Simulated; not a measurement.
Charge is removed step by step from the 3s level of neutral meitnerium, starting from [Rn] 5f14 6d7 7s2. Method: scalar-relativistic Kohn-Sham, PBE, spin-unpolarised, spherical densities, finite nucleus; Fermi nuclear charge, rms radius 6.02 fm (estimated from 0.836 A^(1/3) + 0.57 fm); computed with a radial shooting solver on a logarithmic mesh with Libxc functionals.

removed (e),E - E(0) (eV),eigenvalue (eV),E minus straight line (eV)
0,0.000,-9527.4,0.000
0.1,950.94,-9539.3,-5.421
0.2,1903.1,-9551.2,-9.645
0.3,2856.4,-9563.2,-12.670
0.4,3810.9,-9575.2,-14.492
0.5,4766.7,-9587.2,-15.108
0.6,5723.6,-9599.2,-14.516
0.7,6681.8,-9611.3,-12.712
0.8,7641.2,-9623.4,-9.693
0.9,8601.8,-9635.6,-5.456
1,9563.6,-9647.7,0.000

Removing the whole electron costs 9563.6 eV by Delta-SCF, against 9527.4 eV from minus the eigenvalue at the starting occupation. Slater's transition state (half an electron removed) gives 9587.2 eV. Integrating minus the eigenvalue over the occupation (Janak's theorem) gives 9587.3 eV. In this scalar-relativistic scheme the density is built from large components alone, so the theorem holds only approximately. The mean slope of the eigenvalue, de/dn, is 120 eV per electron.

Cost: 11 timed runs behind this needed 0.18 to 0.19 s of wall time each (median 0.19 s), on one thread of Arm Neoverse V2. The hosts were shared with other jobs, which can slow a run.
